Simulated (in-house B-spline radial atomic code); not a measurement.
## One electron outside the [Ar] 3d10 core: the meitnerium ion Mt⁸⁰⁺

Computed with a B-spline radial code for spherical atoms, no-pair Dirac-Coulomb Hamiltonian, finite nucleus. Rungs: frozen-core Dirac-Hartree-Fock (DHF); Brueckner orbitals from the second-order correlation potential; the same with the Coulomb interaction screened by the core and the hole-particle interaction summed; Breit and QED terms from differences of relaxed Dirac-Fock atoms, where computed. Partial waves beyond l = 6 are extrapolated. The tables show a selection of states; those near core-excited levels, with erratic corrections or far from their DHF start are never shown.

Command:
```bash
python run_mb.py task.json out
```
Settings (nuclear radius in fm, box in bohr, cutoff in hartree):
```
basis_form          2
Z                   109
core_configuration  [Ar] 3d10
rms_radius          6.01962
mass_number         277
speed_of_light      137.036
box_radius          2.607
lmax                6
intervals           56
virtual_cutoff      23762.0
```

Run time, properties included: 79 s on 1 thread of Intel(R) Xeon(R) 6975P-C (shared host).

Removal energies (eV):

| state | DHF | second order | screened | Breit + QED | final |
| --- | --- | --- | --- | --- | --- |
| 4s1/2 | 7564.35 | 7566.89 | 7566.81 | -18.1 | 7548.75 |
| 4p1/2 | 7364.97 | 7367.84 | 7367.74 | -18.1 | 7349.6 |
| 4p3/2 | 6522.35 | 6524.33 | 6524.27 | -8.85 | 6515.42 |
| 4d3/2 | 6244.76 | 6247.25 | 6247.17 | -6.57 | 6240.6 |
| 4d5/2 | 6088.64 | 6090.82 | 6090.75 | -4.56 | 6086.19 |
| 4f5/2 | 5808.32 | ? | ? | ? | ? |
| 4f7/2 | 5757.53 | ? | ? | ? | ? |
| 5s1/2 | 4542.04 | 4543.4 | 4543.33 | -8.2 | 4535.14 |
| 5p1/2 | 4444.46 | 4445.99 | 4445.91 | -8.27 | 4437.63 |

Q: What does correlation do to 4f5/2?

A: It adds 2.26 eV to the removal energy in second order and 2.214 eV with screening, giving 5810.54 eV before Breit and QED terms, which weren't computed for this state.

Q: What does correlation do to 4f7/2?

A: It adds 2.024 eV to the removal energy in second order and 1.984 eV with screening, giving 5759.51 eV before Breit and QED terms, which weren't computed for this state.

Q: How does the lowest state compare with the NIST ionisation energy?

A: 4s1/2 is bound by 7548.7 eV, without recoil; NIST lists 7550 ± 150 eV (tabulated theory), a difference of -1.3 eV.

Electric-dipole lines from 4s1/2 (reduced matrix elements in atomic units, length form, static core polarisation, sign of DHF taken positive):

| upper | DHF | + core polarisation | + Brueckner | λ (nm) | A (s⁻¹) |
| --- | --- | --- | --- | --- | --- |
| 4p1/2 | 0.1748 | 0.1706 | 0.1705 | 6.2258 | 1.22e+11 |

Magnetic hyperfine constants per unit nuclear g factor (MHz, nucleus as a uniformly magnetised ball; they apply to isotopes with nuclear spin):

```json
{"state": "4s1/2", "DHF": "1.809e+07", "+ core polarisation": "1.854e+07", "+ Brueckner": "1.856e+07"}
{"state": "4p1/2", "DHF": "7.561e+06", "+ core polarisation": "7.752e+06", "+ Brueckner": "7.763e+06"}
{"state": "4p3/2", "DHF": "290000", "+ core polarisation": "303700", "+ Brueckner": "304200"}
{"state": "5s1/2", "DHF": "8.444e+06", "+ core polarisation": "8.632e+06", "+ Brueckner": "8.638e+06"}
{"state": "5p1/2", "DHF": "3.571e+06", "+ core polarisation": "3.65e+06", "+ Brueckner": "3.653e+06"}
```
